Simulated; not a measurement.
Calculated with an electronic-structure code (gas phase, PBE0-D4/def2-TZVP geometries, no zero-point term in ΔE). CCSD(T)/CBS adds triple-zeta CCSD(T) − MP2 to the extrapolated MP2 energy (def2 sets, frozen cores). Functionals use def2-TZVPP. B3LYP here is the variant with VWN-RPA as its local correlation; programs differ in this. HSE06 is defined as in plane-wave codes. Elements past krypton have def2 core potentials. For Sn outer-core shells are correlated without core-valence functions, which leaves a few kJ/mol of doubt a bond. Each species was taken in one conformer, which may not be the lowest.

Reaction (substitution at a C–Sn bond): `F[CH2][SnH2][F]` + `NC[SiH3]` → `FCNC[SiH3]` + `[F][SnH3]`

Q: Is it downhill or uphill in electronic energy at CCSD(T)/CBS, and by how much? (An estimate is asked.)

A: Computed: Downhill: ΔE = -0.13 eV.

Q: What do these levels give: PBE0, B3LYP, HSE06, RPA@PBE/def2-TZVPP, HF/def2-QZVPP, HF/CBS(def2)? (An estimate is asked.)

A: the program gave: PBE0 -0.20, B3LYP -0.17, HSE06 -0.20, RPA@PBE/def2-TZVPP -0.18, HF/def2-QZVPP -0.26, HF/CBS(def2) -0.26 eV.

Largest T1 diagnostic among the species: 0.014.

From BLYP to BHLYP (50 % exact exchange), in def2-TZVPP and without D4, ΔE moves by −0.10 eV. In def2-TZVPP, CCSD(T) changes the Hartree–Fock value by +0.08 eV (the triples alone add +0.00 eV) and MP2 changes it by +0.09 eV.

Wall-clock times of runs on species here (5 to 13 atoms): PBE0-D4/def2-TZVPP single point (4 runs), 0.85 to 2.8 s each; MP2/def2-QZVPP single point (4 runs), 3.6 to 24 s each; CCSD(T)/def2-TZVPP single point (4 runs), 7.5 s to 3.5 min each; PBE0-D4/def2-TZVP vibrational analysis (4 runs), 22 s to 6.8 min each. They ran on 2 to 4 threads of AMD EPYC 9B45 or Arm Neoverse V2 (where recorded). Some hosts were shared, and the program was a development build.
